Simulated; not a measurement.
The rutherfordium ion Rf4+, 100 electrons, occupied as [Rn] 5f14 (the NIST ground configuration). Calculated with a radial shooting solver on a logarithmic mesh with Libxc functionals: non-relativistic Kohn-Sham, PBE, spin-polarised, spherical densities, point nucleus; relativity is left out, which matters for an element this heavy.

Local quantities along the radius. ELF = 1/(1 + alpha^2) is the electron localisation function; alpha = (tau - tau_W)/tau_unif compares the Pauli kinetic energy density with that of the uniform gas (summed over spins); 4 pi r^2 rho is in e/bohr; -r V(r) is the screened charge that the Kohn-Sham potential of spin up presents (atomic units).

r (bohr)	ELF	alpha	4 pi r^2 rho	-r V(r)
0.0006486	0.999	0.02477	3.766	103.6
0.0007491	0.999	0.02547	4.919	103.5
0.0008651	0.999	0.02631	6.405	103.4
0.0009991	0.999	0.02732	8.308	103.3
0.001163	0.999	0.02860	10.88	103.2
0.001343	0.999	0.03008	13.98	103.1
0.001551	0.999	0.03189	17.86	103.0
0.001792	0.999	0.03411	22.66	102.8
0.002086	0.999	0.03705	28.89	102.6
0.002409	0.998	0.04058	36.03	102.4
0.002782	0.998	0.04507	44.48	102.1
0.003239	0.997	0.05127	54.84	101.8
0.00374	0.997	0.05906	65.95	101.4
0.004319	0.995	0.06952	78.06	101.0
0.004988	0.993	0.08390	90.75	100.6
0.005807	0.989	0.1055	104.1	100.0
0.006707	0.982	0.1353	115.7	99.45
0.007746	0.969	0.1794	125.4	98.77
0.008945	0.943	0.2463	132.2	98.01
0.01041	0.887	0.3560	135.6	97.09
0.01203	0.790	0.5160	135.2	96.11
0.01389	0.642	0.7468	132.2	95.01
0.01604	0.482	1.037	128.5	93.77
0.01867	0.367	1.314	127.0	92.31
0.02157	0.337	1.401	130.6	90.76
0.02491	0.387	1.259	141.0	89.06
0.029	0.504	0.9916	158.3	87.08
0.03349	0.622	0.7789	177.1	85.01
0.03867	0.692	0.6666	192.1	82.72
0.04466	0.694	0.6641	198.0	80.22
0.05199	0.617	0.7886	192.7	77.33
0.06005	0.492	1.017	181.5	74.37
0.06935	0.400	1.225	173.4	71.19
0.08009	0.412	1.195	175.7	67.83
0.09324	0.526	0.9488	188.3	64.11
0.1077	0.635	0.7579	197.9	60.40
0.1244	0.654	0.7280	192.7	56.52
0.1448	0.540	0.9221	169.9	52.28
0.1672	0.387	1.259	147.3	48.17
0.1931	0.371	1.302	140.4	44.05
0.223	0.523	0.9548	148.9	40.00
0.2596	0.684	0.6796	153.6	35.80
0.2998	0.708	0.6426	135.3	31.96
0.3462	0.561	0.8843	99.41	28.30
0.3999	0.300	1.529	67.81	24.79
0.4655	0.274	1.626	55.91	21.36
0.5376	0.526	0.9489	59.39	18.40
0.6209	0.693	0.6659	61.32	15.61
0.717	0.678	0.6887	53.78	13.09
0.8347	0.549	0.9061	39.75	10.82
0.964	0.417	1.183	27.82	9.095
1.113	0.385	1.264	19.94	7.758
1.296	0.468	1.066	14.59	6.719
1.497	0.572	0.8658	10.44	5.998
1.729	0.611	0.7977	6.645	5.459
1.996	0.556	0.8928	3.576	5.045
2.324	0.390	1.252	1.501	4.740
2.684	0.184	2.106	0.5262	4.601
3.1	0.051	4.318	0.1433	4.495
3.58	0.008	10.97	0.02904	4.342
4.168	0.001	37.95	0.003719	4.189
4.813	0.000	161.1	0.0003561	4.091

On this mesh the ELF has minima near r = 0.022, 0.069, 0.19, 0.47, 1.1 bohr, which separate the shells, and maxima near 0.045 (0.69), 0.12 (0.65), 0.30 (0.71), 0.62 (0.69), 1.7 (0.61).

Cost: the calculation behind this took 0.48 s of wall time on one thread of Arm Neoverse N1. The host was shared with other jobs, which can slow a run.
